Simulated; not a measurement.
Born–Oppenheimer molecular dynamics of CH$_{4}$AlFS (8 atoms, charge 0, multiplicity 1). It goes on from the last frame of an earlier run, with new velocities.

These are results of UKS BHLYP/STO-3G, not measurements.

```
ensemble             : NVT, Langevin thermostat
time step            : 0.5 fs
steps asked          : 100
set temperature      : 500 K
friction             : 0.05 /fs
temperature schedule : 25 steps to 500 K, then 75 steps to 1500 K
seed                 : 633448
```

Frames 2.5 fs apart, positions in Å.

Velocities at 15.0 fs (Å/ps):

```
F 9.22 4.50 -2.30
Al -1.22 -1.84 -3.68
C -1.66 -3.94 -6.07
S -5.00 -3.18 5.44
H 15.18 -13.25 -6.95
H -9.33 3.84 -3.78
H -8.21 0.18 -6.15
H 11.89 -23.68 14.89
```

```xyz
8
Properties=species:S:1:pos:R:3 time_fs=15.0 energy_less_start_eV=0.210 T=348
F -1.926 1.253 0.030
Al -0.370 0.984 -0.433
C 0.849 -0.129 0.530
S -0.033 -1.385 -0.589
H 0.001 1.225 -1.753
H 0.757 -0.526 1.534
H 1.911 0.007 0.340
H -0.931 -1.742 0.384
8
Properties=species:S:1:pos:R:3 time_fs=17.5 energy_less_start_eV=0.065 T=399
F -1.906 1.260 0.022
Al -0.375 0.984 -0.436
C 0.837 -0.136 0.515
S -0.048 -1.395 -0.575
H 0.074 1.224 -1.825
H 0.717 -0.520 1.525
H 1.905 0.003 0.299
H -0.896 -1.783 0.401
8
Properties=species:S:1:pos:R:3 time_fs=20.0 energy_less_start_eV=0.144 T=487
F -1.898 1.259 0.019
Al -0.386 0.984 -0.438
C 0.812 -0.145 0.508
S -0.062 -1.405 -0.562
H 0.135 1.250 -1.873
H 0.684 -0.506 1.478
H 1.869 -0.024 0.272
H -0.875 -1.821 0.404
8
Properties=species:S:1:pos:R:3 time_fs=22.5 energy_less_start_eV=0.042 T=546
F -1.898 1.252 0.028
Al -0.398 0.973 -0.444
C 0.771 -0.159 0.507
S -0.071 -1.410 -0.552
H 0.160 1.287 -1.844
H 0.630 -0.523 1.515
H 1.834 -0.080 0.241
H -0.901 -1.810 0.437
8
Properties=species:S:1:pos:R:3 time_fs=25.0 energy_less_start_eV=-0.007 T=488
F -1.897 1.235 0.033
Al -0.408 0.965 -0.452
C 0.739 -0.160 0.512
S -0.082 -1.419 -0.551
H 0.167 1.370 -1.763
H 0.598 -0.480 1.587
H 1.782 -0.155 0.239
H -0.889 -1.813 0.469
8
Properties=species:S:1:pos:R:3 time_fs=27.5 energy_less_start_eV=0.035 T=490
F -1.905 1.220 0.026
Al -0.408 0.961 -0.459
C 0.713 -0.160 0.514
S -0.086 -1.422 -0.548
H 0.135 1.471 -1.675
H 0.579 -0.381 1.582
H 1.775 -0.275 0.255
H -0.885 -1.802 0.497
8
Properties=species:S:1:pos:R:3 time_fs=30.0 energy_less_start_eV=0.201 T=372
F -1.911 1.201 0.024
Al -0.407 0.955 -0.468
C 0.685 -0.163 0.529
S -0.089 -1.421 -0.545
H 0.083 1.542 -1.632
H 0.541 -0.330 1.579
H 1.778 -0.342 0.296
H -0.914 -1.799 0.496
8
Properties=species:S:1:pos:R:3 time_fs=32.5 energy_less_start_eV=-0.010 T=562
F -1.921 1.179 0.031
Al -0.410 0.944 -0.473
C 0.675 -0.161 0.542
S -0.099 -1.422 -0.544
H 0.030 1.644 -1.676
H 0.486 -0.328 1.603
H 1.752 -0.330 0.348
H -0.953 -1.777 0.433
8
Properties=species:S:1:pos:R:3 time_fs=35.0 energy_less_start_eV=0.025 T=884
F -1.933 1.156 0.046
Al -0.420 0.934 -0.478
C 0.666 -0.138 0.562
S -0.119 -1.423 -0.544
H -0.042 1.752 -1.722
H 0.441 -0.331 1.615
H 1.685 -0.264 0.419
H -1.004 -1.776 0.406
8
Properties=species:S:1:pos:R:3 time_fs=37.5 energy_less_start_eV=0.072 T=1201
F -1.946 1.129 0.065
Al -0.430 0.921 -0.492
C 0.652 -0.117 0.594
S -0.138 -1.419 -0.538
H -0.164 1.829 -1.695
H 0.332 -0.278 1.570
H 1.736 -0.186 0.558
H -1.080 -1.800 0.377
8
Properties=species:S:1:pos:R:3 time_fs=40.0 energy_less_start_eV=0.187 T=1154
F -1.961 1.091 0.080
Al -0.431 0.910 -0.517
C 0.664 -0.105 0.610
S -0.156 -1.416 -0.532
H -0.248 1.849 -1.643
H 0.200 -0.208 1.579
H 1.767 -0.123 0.669
H -1.115 -1.776 0.300
8
Properties=species:S:1:pos:R:3 time_fs=42.5 energy_less_start_eV=0.456 T=857
F -1.976 1.054 0.089
Al -0.437 0.912 -0.535
C 0.691 -0.099 0.627
S -0.175 -1.411 -0.525
H -0.240 1.851 -1.626
H 0.117 -0.091 1.607
H 1.761 -0.065 0.758
H -1.194 -1.721 0.308
```

Of the whole run (50 fs, mean temperature of the second half 793 K): The schedule's set-point averaged 1167 K over the second half and the system 793 K, so it lags behind the ramp. A run of 0.05 ps of so small a system gives no equilibrium averages. Limits of this set-up: minimal basis.

Run time: 4.3 min on 1 thread of Intel(R) Xeon(R) Processor @ 2.70GHz (shared host), peak memory 0.13 GiB.
